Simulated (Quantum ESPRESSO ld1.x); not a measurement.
One sound ld1.x (Quantum ESPRESSO 7.5) input for the magnesium ion Mg3+ gives E = -195.6483 hartree in 17 iterations:

```
 &input
    zed=12.0,
    iswitch=1,
    rel=1,
    lsd=1,
    dft='SLA-VWN',
    config='[He] 2s2 2p5',
    prefix='ld1',
    max_out_wfc=37,
    file_charge='ld1.rho',
 /
```

Changed or added lines, one case at a time, and what came of them:

- beta=0.001: not converged. So little new potential is mixed in that the limit of 200 iterations comes first; the energy is off by less than 1e-5 hartree.
- iswitch=5: refused. The program stops in ld1_readin with "wrong iswitch": iswitch takes 1 to 4.
- dft='GGA': refused. The program stops in set_dft_from_name with "GGA: unrecognized dft": the name is not a functional that the program knows.
- dx=0.06: harmless. The energy moves by +1.8e-05 hartree against the default mesh (-195.6483 hartree).
- dft='B3LYP' (without lsd): silently wrong. The run ends normally but computes no exact exchange: ld1.x 7.5 accepts the name and uses a semilocal functional in its place (index line 7 12 9 7 0 0 0). The numbers are not those of the hybrid.
- config='[He] 2s2 2p5 2p5': refused. The program stops in occ_spin with "wrong occupations": a shell may stand twice only as spin up and down (lsd = 1) or as its two j (rel = 2, l > 0), within their capacities.
- dft='HF': refused. The program stops in ld1_setup with "HF not implemented yet": ld1.x has no Hartree-Fock; KLI and OEP are its exact-exchange options.
